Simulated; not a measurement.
`O[SiH](S)[GeH3]` + `O=CO` → `O=C[O][GeH3]` + `O[SiH2]S`  (cleavage of the Ge–Si bond)

Gas-phase electronic energies from the program, PBE0-D4/def2-TZVP geometries. CCSD(T)/CBS adds triple-zeta CCSD(T) − MP2 to the extrapolated MP2 energy (def2 sets, frozen cores). This one scheme is used for every species. Functionals use def2-TZVPP. For Ge outer-core shells are correlated without core-valence functions, which leaves a few kJ/mol of doubt a bond. Scalar relativity is left out up to krypton. Each species was taken in one conformer, which may not be the lowest.

```
         level  ΔE (kcal/mol)
       ωB97X-V           -7.1
  HF/CBS(def2)          -12.2
 MP2/CBS(def2)           -7.1
CCSD/CBS(def2)           -6.5
```

Problem. What does CCSD(T)/CBS give? (Estimate.)

Solution. Computed: -6.3 kcal/mol. The listed levels differ from it by -0.8, -5.9, -0.8, -0.2 kcal/mol.

Largest T1 diagnostic among the species: 0.016.

In def2-TZVPP, CCSD(T) changes the Hartree–Fock value by +4.4 kcal/mol (the triples alone add +0.2 kcal/mol) and MP2 changes it by +3.6 kcal/mol. From PBE to PBE0 (25 % exact exchange), in def2-TZVPP and without D4, ΔE moves by −0.8 kcal/mol. The D4 term adds +0.8 kcal/mol with B3LYP and +0.5 kcal/mol with PBE0; it sums over pairs of atoms, weighted by their polarisabilities, and B3LYP, whose exchange is more repulsive, gets the larger term.

B3LYP here is the variant with VWN-RPA as its local correlation; programs differ in this.

CCSD(T)/CBS has its own doubt, a few kJ/mol and more with outer-core shells, so smaller differences from it don't rank the levels.

Wall times of runs on species here (5 to 10 atoms): PBE0-D4/def2-TZVPP single point (4 runs), 1.6 to 4.7 s each on 2 to 4 threads; wB97X-V/def2-TZVPP single point (4 runs), 3.2 to 13 s each on 2 to 4 threads; CCSD(T)/def2-TZVPP single point (4 runs), 11 s to 2.2 min each on 2 to 4 threads; PBE0-D4/def2-TZVP vibrational analysis (3 runs), 51 s to 1.9 min each on 2 threads. They ran on various AMD EPYC, Arm Neoverse and Intel Xeon processors. The hosts were shared, so the times are rough. The program was a development build.
